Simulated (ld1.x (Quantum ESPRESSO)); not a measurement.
# Pseudopotential generation for Sm: PAW, PBE, scalar-relativistic.

samarium (Sm), PAW, made with ld1.x (Quantum ESPRESSO) 7.5 (PBE, scalar-relativistic). Core [Kr] 4d10, reference 4f5 5s2 5p6 5d1 6s2 6p0. Waves: 5s (bound): rcut 1.75, rcutus 2.10 bohr; 6s (bound): rcut 1.75, rcutus 2.10 bohr; 5p (bound): rcut 2.40, rcutus 3.10 bohr; 6p (bound, empty): rcut 2.40, rcutus 3.10 bohr; 5d (bound): rcut 2.50, rcutus 2.75 bohr; 5d channel at 1.65 Ry: rcut 2.50, rcutus 2.75 bohr; 4f (bound): rcut 1.00, rcutus 1.20 bohr; 4f channel at 3.85 Ry: rcut 1.00, rcutus 1.20 bohr. Local part: all-electron potential smoothed inside 1.10 bohr (lloc = -2). Core correction: a·sin(br)/r model core inside 1.05 bohr. Augmentation charge: PSQ, inside the norm-conserving radii.

Problem. Does the generator finish with these settings?

Solution. Yes, a potential is produced and its reference levels are reproduced.

Problem. Is the overlap operator S = 1 + Σ q|β⟩⟨β| positive definite (Bessel basis up to 400 Ry)?

Solution. No: its lowest eigenvalue is -0.747, in the s channel, so the generalised eigenproblem breaks down once the basis is large enough.

Its largest configuration-test error is -989 meV (4f6 5s2 5p6 5d0.5 6s1.5 6p0). 1 of 7 tests not solved or not reliable. Not counted: 4f4 5s2 5p6 5d0 6s0 6p0 (solver errors, printed error -1509 eV).

The ghost test of this file was not conclusive. Its overlap operator is not positive definite in a basis up to 400 Ry (lowest eigenvalue s -0.75, p -0.70, d -0.31), so the file is unfit for use: the generalised eigenproblem breaks down once the basis is large enough, and its test numbers describe a broken file.

Timing: the run behind this took 3.5 s of wall time on one thread (processor not recorded).
